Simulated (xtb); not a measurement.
CH7AlO2Si, SMILES C[SiH2][Al]([OH])[OH]. All values are semi-empirical tight-binding results from xtb (GFN2-xTB unless named), good for trends rather than for accurate numbers. Geometry optimised at GFN2-xTB. The structure was generated by enumeration; whether it is a known compound was not checked. One conformer was computed; it need not be the lowest.

For metal compounds this method's bond lengths and energies can be far off.

```json
{
 "orbital_gap": "4.00 eV",
 "zero_point_energy": "49.5 kcal/mol",
 "G − E(el) at 298.15 K (modified RRHO)": "28.0 kcal/mol"
}
```
